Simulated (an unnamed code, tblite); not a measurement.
Removing and adding an electron: `CCCCCCCCCCCCCCCC[Si](Cl)(Cl)Cl`. The state is a singlet with charge 0. Geometry: PBE-D4/def2-SVP. The unnamed code, gas phase; energy differences of separate SCF runs; the oxidised species was run as a doublet alone; the reduced species was run as a doublet alone.

Cartesian coordinates in Å:
```
C -5.011 4.852 3.160
C -4.166 4.102 4.192
C -3.774 2.686 3.752
C -2.916 1.936 4.776
C -2.600 0.478 4.408
C -1.848 0.267 3.085
C -0.475 0.948 3.019
C 0.289 0.722 1.706
C 0.711 -0.732 1.450
C 1.631 -0.926 0.237
C 0.986 -0.593 -1.115
C 1.904 -0.790 -2.330
C 2.262 -2.251 -2.634
C 3.192 -2.447 -3.840
C 2.565 -2.067 -5.187
C 3.507 -2.211 -6.396
Si 3.985 -3.952 -6.901
Cl 4.792 -3.916 -8.809
Cl 2.311 -5.175 -6.913
Cl 5.395 -4.813 -5.646
H -5.279 5.871 3.508
H -4.470 4.959 2.196
H -5.958 4.312 2.947
H -4.717 4.044 5.157
H -3.241 4.682 4.411
H -4.697 2.097 3.543
H -3.236 2.749 2.779
H -3.438 1.947 5.759
H -1.971 2.500 4.943
H -3.554 -0.095 4.369
H -2.009 0.021 5.233
H -1.729 -0.826 2.924
H -2.470 0.624 2.232
H 0.149 0.595 3.873
H -0.598 2.042 3.171
H -0.335 1.091 0.860
H 1.202 1.360 1.706
H 1.227 -1.115 2.358
H -0.191 -1.373 1.324
H 1.989 -1.979 0.228
H 2.544 -0.299 0.365
H 0.636 0.462 -1.104
H 0.067 -1.212 -1.244
H 2.843 -0.209 -2.178
H 1.414 -0.337 -3.219
H 2.745 -2.706 -1.742
H 1.324 -2.831 -2.795
H 3.522 -3.507 -3.872
H 4.123 -1.852 -3.689
H 1.655 -2.685 -5.356
H 2.214 -1.014 -5.154
H 3.043 -1.781 -7.310
H 4.457 -1.653 -6.239
```

The xTB rows come from tblite. Single mean-field runs in def2-TZVP are fitted with def2-universal-jkfit. HOMO above LUMO, or a gap near zero within one spin, warns that the state may not be the lowest or that an electron is smeared out.

**Question.** Estimate orbital energies and vertical ionisation energies and electron affinities at: GFN1-xTB; GFN2-xTB; HF/def2-TZVP; PBE-D4/def2-TZVP; PBE0-D4/def2-TZVP.

**Answer.** 
| level | −HOMO (eV) | vertical IE (eV) | −LUMO (eV) | vertical EA (eV) | HOMO–LUMO gap (eV) | IE − EA (eV) | remarks |
| --- | --- | --- | --- | --- | --- | --- | --- |
| GFN1-xTB | 11.87 | 13.53 | 4.45 | 2.72 | 7.42 | 10.81 | – |
| GFN2-xTB | 11.10 | 12.56 | 5.48 | 2.81 | 5.62 | 9.74 | – |
| HF/def2-TZVP | 11.62 | 10.55 | -3.56 | -2.92 | 15.18 | 13.47 | HOMO above zero (-1 doublet) |
| PBE-D4/def2-TZVP | 7.05 | 8.65 | 1.07 | -0.82 | 5.97 | 9.47 | HOMO above zero (-1 doublet), gap within one spin near zero (+1 doublet), gap within one spin near zero (-1 doublet) |
| PBE0-D4/def2-TZVP | 8.37 | 9.54 | 0.06 | -1.30 | 8.31 | 10.84 | HOMO above zero (-1 doublet) |

   A HOMO above zero means that the electron is unbound at that level or that self-interaction error raises the level; the energy of removing that electron tells which. Raw xTB energy differences between charge states are shifted by several eV; the methods need an empirical correction for them. Sets without diffuse functions give affinities that are too small. A negative affinity means that the extra electron isn't bound; its size then hangs on the basis.

Cost: 15 timed runs behind this (inputs of 53 atoms), on 1 to 2 threads of AMD EPYC 7R13, plus one NVIDIA H100 GPU for 9 of the runs. For example: PBE-D4/def2-TZVP single point in the unnamed code (3 runs), 7.5 to 12 s each on one NVIDIA H100 GPU, with 2 threads; PBE0-D4/def2-TZVP single point in the unnamed code (3 runs), 8 to 9.5 s each on one NVIDIA H100 GPU, with 2 threads. The hosts and some GPUs were shared, so the times are rough. The unnamed code was a development build.
